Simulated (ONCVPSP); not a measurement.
How hard is this ruthenium ONCV potential?

```json
{
  "Element": "ruthenium",
  "Generator": "ONCVPSP 4.0.1",
  "Type": "optimised norm-conserving Vanderbilt (ONCV)",
  "Functional": "PBE",
  "Relativity": "scalar-relativistic",
  "Frozen core": "[Ar] 3d10",
  "Valence charge": "16",
  "Reference configuration": "4s2 4p6 4d6 (charge +2)",
  "Partial waves": "4s: rc 1.30 bohr, ncon 4, nbas 9, qcut 7.9 1/bohr, 2 projectors, debl 2.1 Ha; 4p: rc 1.40 bohr, ncon 3, nbas 8, qcut 8.8 1/bohr, 2 projectors, debl 2.7 Ha; 4d: rc 1.70 bohr, ncon 3, nbas 8, qcut 9.7 1/bohr, 2 projectors, debl 1.2 Ha",
  "Local potential": "polynomial inside 1.10 bohr (lpopt 5, dvloc0 0 Ha)",
  "Core correction": "Teter function, fcfact 1.75, rcfact 1.3"
}
```

In the s channel the program set the typed energies aside and used -3.547, 0.250 Ha.

Question: For each optimised wave give the share of its norm inside rc, the residual kinetic energy above qcut (Ha) and the cutoffs (Ha) for errors of 10, 1, 0.1 and 0.01 mHa per electron.

Answer:

```
         wave  norm inside rc  residual KE  10 mHa  1 mHa  0.1 mHa  0.01 mHa
           4s           0.813      1.2e-04    21.5   26.8     33.0     131.5
s projector 2           0.030      4.8e-05    17.4   24.6     29.8      48.6
           4p           0.783      4.7e-06    11.6   25.9     32.2      37.2
p projector 2           0.035      2.3e-06     9.1   19.8     29.7      35.4
           4d           0.669      3.0e-09    19.4   25.8     31.2      35.9
d projector 2           0.125      4.1e-09    17.9   24.7     30.5      35.7
```

The occupied waves need 27 Ha and 33 Ha for 1 and 0.1 mHa.

The ONCVPSP run behind this took 3.3 s of wall time on one thread (processor not recorded).
